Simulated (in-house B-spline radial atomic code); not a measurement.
**Group 8, 1+ ions: the gap between the outer s and d levels**

Computed with a radial B-spline atomic code at the basis-set limit: non-relativistic Hartree-Fock (point nucleus) and Dirac-Hartree-Fock (finite nucleus), averages of the listed configurations; Dirac values are occupation-weighted means over j unless j is named.

| ion | configuration | ε(s) NR | ε(s) Dirac | gap NR | gap Dirac | spin-orbit splitting |
| --- | --- | --- | --- | --- | --- | --- |
| Fe+ | [Ar] 3d6 4s1 | -14.82 | -15 | -10.01 | -9.525 | 0.163 |
| Os+ | [Xe] 4f14 5d6 6s1 | -13.4 | ? | -7.568 | ? | ? |
| Hs+ | [Rn] 5f14 6d5 7s2 | -13.11 | -18.02 | -10.28 | -0.8668 | 1.85 |

Energies in eV; the gap is ε(d) - ε(s), and the splitting is ε(l + 1/2) - ε(l - 1/2) of that shell. These are orbital energies, not promotion energies or level intervals; in light atoms the splitting exceeds the observed fine structure.

(1) What are the Dirac values for Os+?

(2) What does the relativistic change of the gap mean for the chemistry?

## Answers

(1) ε(6s) = -15.42 eV, a gap of -3.957 eV and a 5d splitting of 1.07 eV.

(2) In Os+ relativity moves the d level up against the s level by 3.61 eV: s is stabilised directly and d destabilised through screening by the contracted s and p shells, which favours s occupation and d participation in bonding.

Time and hardware: 6 timed runs behind this took 0.07 to 2.5 s of wall time each (median 0.93 s), on one thread (processor not recorded).
